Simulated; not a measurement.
`FCOB[SiH3]` + `CBS` → `CBS[SiH3]` + `BOCF`  (cleavage of the Si–B bond)

Calculated with an electronic-structure code (gas phase, PBE0-D4/def2-TZVP geometries, no zero-point term in ΔE). CCSD(T)/CBS adds triple-zeta CCSD(T) − MP2 to the extrapolated MP2 energy (def2 sets, frozen cores). Functionals use def2-TZVPP. B3LYP here is the variant with VWN-RPA as its local correlation; programs differ in this. Each species was taken in one conformer, which may not be the lowest.

```csv
level,ΔE (kJ/mol)
B3LYP-D4,-73.0
ωB97X-V,-72.0
B2PLYP,-77.0
PBE0,-70.3
CCSD/def2-SVP,-63.0
MP2/def2-TZVPP,-85.0
SCS-MP2/def2-TZVPP,-82.7
MP2/def2-QZVPP,-87.4
```

**Question.** What does CCSD(T)/CBS give? (Estimate.)

**Answer.** The program gave: -76.7 kJ/mol. The listed levels differ from it by 3.7, 4.7, -0.3, 6.4, 13.7, -8.3, -6.0, -10.7 kJ/mol.

Largest T1 diagnostic among the species: 0.014.

At CCSD(T), def2-SVP lies +14.7 kJ/mol from the extrapolated value and def2-TZVPP +3.6 kJ/mol. From PBE to PBE0 (25 % exact exchange), in def2-TZVPP and without D4, ΔE moves by −5.3 kJ/mol.

CCSD(T)/CBS has its own doubt, a few kJ/mol and more with outer-core shells, so smaller differences from it don't rank the levels.

Wall times of runs on species here (8 to 11 atoms): PBE0-D4/def2-TZVPP single point (4 runs), 1.9 to 4.8 s each; PBE0-D4/def2-TZVP vibrational analysis (4 runs), 62 s to 3.4 min each. They ran on 2 to 4 threads of Arm Neoverse V1 or virtual AMD Turin (where recorded). Some hosts were shared, so the times are rough. The program was a development build.
